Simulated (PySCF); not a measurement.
**Solvent effects on NMR parameters**

Atoms are numbered as in `[OH:1][C@@H:2]([c:3]1[cH:4][cH:5][cH:6][cH:7][cH:8]1)[C:9]([F:10])([F:11])[F:12]`; H(Xn) means a hydrogen on atom n.

GIAO PBE0/pcSseg-1 in PySCF 2.14.0 with density-fitted response routines on one PBE0-D3(BJ)/def2-SVP conformer, non-relativistic, equivalent nuclei averaged. Solvents enter as an IEF-PCM continuum (chloroform with ε = 4.7, acetonitrile with ε = 35.7, dimethylsulfoxide with ε = 46.8) around the gas-phase geometry. Shifts are referred to TMS, CFCl3 computed in the same medium.

In chloroform, δ in ppm: C3 139.2, C6 136.2, C5/C7 134.9, C4/C8 134.2, C9 130.8, C2 75.2, F10/F11/F12 -93.9, H(C4)/H(C8) 7.88, H(C5)/H(C7) 7.74, H(C6) 7.72, H(C2) 5.02, H(O1) 2.07. Dipole moment 1.47 D.

Question: How does each δ change in the more polar media?

Answer: 
```tsv
atoms	environment	Δδ, acetonitrile	Δδ, dimethylsulfoxide
C3	substituted aromatic carbon	+0.6	+0.7
C6	aromatic CH	+0.5	+0.5
C5/C7	aromatic CH	+0.6	+0.6
C4/C8	aromatic CH	+0.3	+0.3
C9	CF3 carbon	+0.4	+0.4
C2	sp3 CH bonded to O, on an aromatic ring	0.0	0.0
F10/F11/F12	fluorine of a CF3 group	+0.6	+0.6
H(C4)/H(C8)	hydrogen on an aromatic CH	+0.05	+0.05
H(C5)/H(C7)	hydrogen on an aromatic CH	+0.07	+0.08
H(C6)	hydrogen on an aromatic CH	+0.07	+0.08
H(C2)	hydrogen on an sp3 CH bonded to O, on an aromatic ring	+0.13	+0.14
H(O1)	hydrogen on an alcohol oxygen	+0.24	+0.24
```

Changes are relative to chloroform. The dipole moment becomes 1.61 D in acetonitrile, 1.62 D in dimethylsulfoxide.

Question: Which nuclei move most (in ppm), and what does the model miss?

Answer: C3 (substituted aromatic carbon, +0.7 ppm) and C5/C7 (aromatic CH, +0.6 ppm) and F10/F11/F12 (fluorine of a CF3 group, +0.6 ppm) in dimethylsulfoxide. A continuum only polarises the solute; specific hydrogen bonds, the anisotropy of aromatic solvents and changes of geometry or conformer are outside it.

Run times: 3 timed runs behind this (PBE0/pcSseg-1 NMR shielding; inputs of 19 atoms) took 50 to 53 s of wall time each, on one thread (processor not recorded).
